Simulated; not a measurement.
Reactions of ClH₅OSiSn, SMILES `Cl[SiH2][O][SnH3]`.

Calculated with an electronic-structure code (gas phase, PBE0-D4/def2-TZVP geometries, no zero-point term in ΔE). CCSD(T)/CBS adds triple-zeta CCSD(T) − MP2 to the extrapolated MP2 energy (def2 sets, frozen cores). This one scheme is used for every species, atoms too. Open shells (•) are unrestricted, without spin–orbit coupling. Spin–orbit coupling would lower the free atoms: a little for Cl, O, Si; strongly for Sn. def2 core potentials past Kr. Bonds to Sn are less sure, by a few kJ/mol each and by 10 to 20 or more in all where they break to atoms, as the def2 sets lack core-valence functions. Each species was taken in one conformer, which may not be the lowest.

```
                                                                reaction  CCSD/CBS(def2) (kJ/mol)
    `Cl[SiH2][O][SnH3]` + `N[SiH2]N` → `N[SiH2]N[SiH2]Cl` + `[OH][SnH3]`                       60
`Cl[SiH2][O][SnH3]` + `N[SiH](O)O` → `O[SiH](O)N[SiH2]Cl` + `[OH][SnH3]`                       62
                          `Cl[SiH2][O][SnH3]` → `[OH][SnH3]` + `[SiH]Cl`                      329
                      `Cl[SiH2][O][SnH3]` + H₂ → `[SiH3][O][SnH3]` + HCl                       97
`Cl[SiH2][O][SnH3]` + `CN[SiH2]F` → `CN([SiH2]F)[SiH2]Cl` + `[OH][SnH3]`                       69
`Cl[SiH2][O][SnH3]` + `C=C[SiH3]` → `[SiH3]/C=C\[SiH2]Cl` + `[OH][SnH3]`                      142
                    `Cl[SiH2][O][SnH3]` + NH₃ → `N[SiH2][O][SnH3]` + HCl                       51
                       `Cl[SiH2][O][SnH3]` → Cl• + 5 H• + O• + Si• + Sn•                     2662
                               `Cl[SiH2][O][SnH3]` → `O[SiH2][SnH2][Cl]`                       35
          `Cl[SiH2][O][SnH3]` + `C=C=N` → `C=C=N[SiH2]Cl` + `[OH][SnH3]`                       64
```

Task: Give the CCSD(T)/CBS values in the same order. (Estimate.)

Result: the program gave: 58, 59, 329, 101, 65, 138, 51, 2699, 34, 62 kJ/mol.

Largest T1 diagnostic: 0.015, for `C=C=N`.

Wall times of runs on species here (2 to 13 atoms): PBE0-D4/def2-TZVP vibrational analysis (11 runs), 0.15 s to 3.2 min each on 2 to 4 threads; PBE0-D4/def2-TZVP relaxation (19 runs), 0.15 s to 3 min each on 2 to 4 threads, plus one NVIDIA H100 GPU for 2 of the runs. They ran on various AMD EPYC, Arm Neoverse and Intel Xeon processors (where recorded). Some hosts and some GPUs were shared, and the program was a development build.
